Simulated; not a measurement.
Species: Ir. Configuration: [Xe] 4f14 5d5 6s2 5f2 (not the ground configuration). All-electron calculation, Dirac Kohn-Sham, HCTH/407, spin-unpolarised, spherical densities, finite nucleus; open shells fill j = l - 1/2 first; Fermi nuclear charge, rms radius 5.4032 fm. Program: a radial shooting solver on a logarithmic mesh with Libxc functionals.

Spin-orbit splittings of the eigenvalues, e(l+1/2) - e(l-1/2), with zeta = 2 splitting/(2l+1) and mean radii in bohr:

\begin{tabular}{lrrrrr}
shell & occ. & splitting (eV) & zeta (eV) & <r> j=l-1/2 & <r> j=l+1/2 \\ \hline
2p & 6 & 1627 & 1085 & 0.06017 & 0.06847 \\
3p & 6 & 356.6 & 237.7 & 0.1800 & 0.1953 \\
3d & 10 & 77.23 & 30.89 & 0.1703 & 0.1750 \\
4p & 6 & 84.52 & 56.34 & 0.4263 & 0.4600 \\
4d & 10 & 15.73 & 6.292 & 0.4711 & 0.4823 \\
4f & 14 & 3.156 & 0.9018 & 0.5283 & 0.5359 \\
5p & 6 & 13.99 & 9.329 & 1.053 & 1.147 \\
5d & 5 & 1.497 & 0.5987 & 1.511 & 1.557 \\
\end{tabular}

Empty levels of this run are not shown, since the potential may be unsettled where no density lies.

Timing: the calculation behind this took 1.9 s (wall time) on one thread (processor not recorded).
